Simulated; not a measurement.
`N#[C][Ge]([F])([F])[F]` + HCl → `N#[C][Ge]([F])([F])[Cl]` + H–F at 400 K and 1 bar (ligand exchange at a Ge–F bond).

Isolated molecules relaxed with PBE0-D4/def2-TZVP; ΔE leaves out vibrations. CCSD(T)/CBS is the MP2 limit (def2-TZVPP, def2-QZVPP) plus CCSD(T) − MP2 in def2-TZVPP, frozen cores. This one scheme is used for every species. For Ge outer-core shells are correlated without core-valence functions, which leaves a few kJ/mol of doubt a bond. Scalar relativity is left out up to krypton.

```json
{"species": "`N#[C][Ge]([F])([F])[F]`", "CCSD(T)/CBS energy (Eh)": "-2468.33469", "H − E (kJ/mol)": "72.3", "S (J/(mol·K))": "372.3"}
{"species": "HCl", "CCSD(T)/CBS energy (Eh)": "-460.38127", "H − E (kJ/mol)": "29.6", "S (J/(mol·K))": "195.4"}
{"species": "`N#[C][Ge]([F])([F])[Cl]`", "CCSD(T)/CBS energy (Eh)": "-2828.32527", "H − E (kJ/mol)": "70.8", "S (J/(mol·K))": "393.7"}
{"species": "H–F", "CCSD(T)/CBS energy (Eh)": "-100.39570", "H − E (kJ/mol)": "36.5", "S (J/(mol·K))": "182.2"}
```

H − E and S are ideal-gas, rigid-rotor, harmonic terms from PBE0-D4/def2-TZVP. 1 Eh = 2625.50 kJ/mol, R = 8.31446 J/(mol·K).

Q: By hand: ΔE, ΔH, ΔS and ΔG.

A: ΔE = (-2828.32527) + (-100.39570) − (-2468.33469) − (-460.38127) = -0.00501 Eh = -13.2 kJ/mol. Δ(H − E) = 70.8 + 36.5 − 72.3 − 29.6 = 5.4, so ΔH = -7.8 kJ/mol. ΔS = 393.7 + 182.2 − 372.3 − 195.4 = 8.2 J/(mol·K). ΔG = -7.8 − 400 × (8.2)/1000 = -11.1 kJ/mol.

Q: By hand: the equilibrium constant, and the temperature at which ΔG would vanish if ΔH and ΔS stayed fixed.

A: log₁₀ K = −ΔG/(RT ln 10) = 1.4. ΔH and −TΔS have one sign here, so there is no such temperature.

TΔS isn't small against ΔH here. A doubt of 5 kJ/mol in ΔE shifts log₁₀ K by 0.7 here. These are equilibria of isolated gas molecules and say nothing of rates. Largest T1 diagnostic: 0.013 (customary marks: 0.02 for closed shells, 0.045 for open ones).

Wall times of runs on species here (2 to 6 atoms): CCSD(T)/def2-QZVPP single point (2 runs), 0.75 to 0.95 s each on 2 threads; PBE0-D4/def2-TZVP relaxation (4 runs), 0.65 to 14 s each on 2 to 4 threads; MP2/def2-QZVPP single point (2 runs), 9.5 to 11 s each on 4 threads; PBE0-D4/def2-TZVP vibrational analysis (4 runs), 1.2 to 58 s each on 2 to 4 threads. They ran on Arm Neoverse V2 or Intel Xeon 6975P-C (where recorded). Some hosts were shared with other jobs. The program was a development build.
